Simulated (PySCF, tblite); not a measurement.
Isomers of C2H5F3OSi, one GFN2-xTB conformer each. Single-point energies are computed at PBE0/pcSseg-1 (PySCF, gas phase, no added dispersion term), electronic only.

| SMILES | GFN2-xTB relative energy (kJ/mol) |
| --- | --- |
| F[SiH2]OCC(F)F | 0.0 |
| O[SiH2]CC(F)(F)F | 130.3 |
| C[Si@H](O)C(F)(F)F | 187.9 |
| FC(F)O[C@@H](F)[SiH3] | 299.7 |
| FC(F)(F)OC[SiH3] | 267.4 |
| OCC(F)(F)[SiH2]F | 162.4 |

Conformers: `[F:1][SiH2:2][O:3][CH2:4][CH:5]([F:6])[F:7]` with F1–Si2–O3–C4 60°, Si2–O3–C4–C5 167°, O3–C4–C5–F6 159°; `[OH:1][SiH2:2][CH2:3][C:4]([F:5])([F:6])[F:7]` with H–O1–Si2–C3 -49°, O1–Si2–C3–C4 64°; `[CH3:1][Si@H:2]([OH:3])[C:4]([F:5])([F:6])[F:7]` with C1–Si2–O3–H -67°; `[F:1][CH:2]([F:3])[O:4][C@@H:5]([F:6])[SiH3:7]` with F1–C2–O4–C5 73°, C2–O4–C5–F6 65°; `[F:1][C:2]([F:3])([F:4])[O:5][CH2:6][SiH3:7]` with C2–O5–C6–Si7 180°; `[OH:1][CH2:2][C:3]([F:4])([F:5])[SiH2:6][F:7]` with H–O1–C2–C3 164°, O1–C2–C3–F4 95°, C2–C3–Si6–F7 -51°.

**Question.** What does PBE0/pcSseg-1 give for the same structures?

**Answer.** 
```
               SMILES  PBE0/pcSseg-1 E (Eh)  PBE0/pcSseg-1 (kJ/mol)  GFN2-xTB (kJ/mol)  point group
       F[SiH2]OCC(F)F            -742.92349                     0.0                0.0           C1
     O[SiH2]CC(F)(F)F            -742.90229                    55.7              130.3           C1
   C[Si@H](O)C(F)(F)F            -742.90105                    58.9              187.9           C1
     OCC(F)(F)[SiH2]F            -742.87567                   125.5              162.4           C1
     FC(F)(F)OC[SiH3]            -742.84158                   215.1              267.4           Cs
FC(F)O[C@@H](F)[SiH3]            -742.82370                   262.0              299.7           C1
```

Both levels put the same isomer lowest; measured from each level's own lowest isomer, the values differ by up to 129.0 kJ/mol (C[Si@H](O)C(F)(F)F: 187.9 against 58.9). As drawn, the lowest has an Si–O bond and an Si–F bond, which the highest lacks; the highest has an Si–C bond, which the lowest lacks. Neighbours about 10 kJ/mol apart or less (O[SiH2]CC(F)(F)F and C[Si@H](O)C(F)(F)F) can change places with a better method, another conformer or zero-point energy.

**Question.** Which frontier levels, dipoles and rotational constants go with these structures?

**Answer.** 
```csv
SMILES,"HOMO (eV, PBE0/pcSseg-1)",LUMO (eV),dipole (D),"A, B, C (MHz)"
F[SiH2]OCC(F)F,-9.18,0.72,1.15,"5872, 854.7, 774.9"
O[SiH2]CC(F)(F)F,-8.96,0.56,1.13,"4004, 1360, 1268"
C[Si@H](O)C(F)(F)F,-8.81,0.41,2.61,"2883, 1683, 1390"
OCC(F)(F)[SiH2]F,-8.49,0.10,2.39,"2645, 1854, 1511"
FC(F)(F)OC[SiH3],-9.66,0.38,2.82,"4805, 1044, 1024"
FC(F)O[C@@H](F)[SiH3],-8.96,0.25,2.06,"3975, 1100, 1039"
```

**Question.** What happens when harmonic zero-point energies from GFN2-xTB frequencies are added?

**Answer.** 
| SMILES | ZPE (kJ/mol) | electronic (kJ/mol) | with ZPE (kJ/mol) |
| --- | --- | --- | --- |
| F[SiH2]OCC(F)F | 190.2 | 0.0 | 0.0 |
| O[SiH2]CC(F)(F)F | 185.7 | 55.7 | 51.1 |
| C[Si@H](O)C(F)(F)F | 186.6 | 58.9 | 55.3 |
| OCC(F)(F)[SiH2]F | 187.2 | 125.5 | 122.5 |
| FC(F)(F)OC[SiH3] | 179.0 | 215.1 | 203.8 |
| FC(F)O[C@@H](F)[SiH3] | 179.6 | 262.0 | 251.4 |

The zero-point energies span 11.2 kJ/mol. The order is unchanged.

Wall times with 12 atoms in the input: PBE0/pcSseg-1 NMR shielding in PySCF (6 runs), 30 to 39 s each. They ran on one thread of Arm Neoverse N1. The times give a sense of scale. The hosts were shared with other jobs.
